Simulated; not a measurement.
Results of a calculation; reference values are marked as such.
Species: Pa62+. Configuration: [Ar] 3d10 4s1.

Level of theory: scalar-relativistic Kohn-Sham, exchange-only LDA, spin-polarised, spherical densities, point nucleus; open shells are filled with parallel spins first (spin-orbit coupling, left out, can overturn this in heavy ions) (a radial shooting solver on a logarithmic mesh with Libxc functionals).

Energy parts (eV):
| part | energy |
|---|---|
| total | -649280.28 |
| kinetic | 774525.39 |
| electron-nucleus | -1516027.96 |
| Hartree | 100264.49 |
| exchange | -8042.19 |

Orbitals (lengths in bohr, moments of r in powers of bohr; r(max) is where P^2 peaks):
orbital  occ.  eigenvalue (eV)      <r>      <r^2>    r(max)
1s up       1        -116848.1  0.01386  0.0002696  0.008280
1s down     1        -116846.0  0.01386  0.0002696  0.008280
2s up       1        -24832.10  0.05812   0.004018   0.04905
2s down     1        -24830.81  0.05812   0.004018   0.04905
2p up       3        -21340.73  0.05397   0.003568   0.04177
2p down     3        -21339.51  0.05397   0.003568   0.04178
3s up       1        -8879.789   0.1474    0.02486    0.1375
3s down     1        -8877.717   0.1474    0.02484    0.1375
3p up       3        -7896.010   0.1504    0.02618    0.1394
3p down     3        -7893.726   0.1503    0.02615    0.1394
3d up       5        -7074.086   0.1358    0.02140    0.1132
3d down     5        -7072.110   0.1357    0.02137    0.1132
4s up       1        -4441.113   0.2888    0.09391    0.2874
4s down     0        -4426.414   0.2885    0.09370    0.2870

The highest occupied level is 4s up at -4441.1 eV. Spin moment in Bohr magnetons: 1.

The run behind this took 0.17 s of wall time on one thread (processor not recorded).
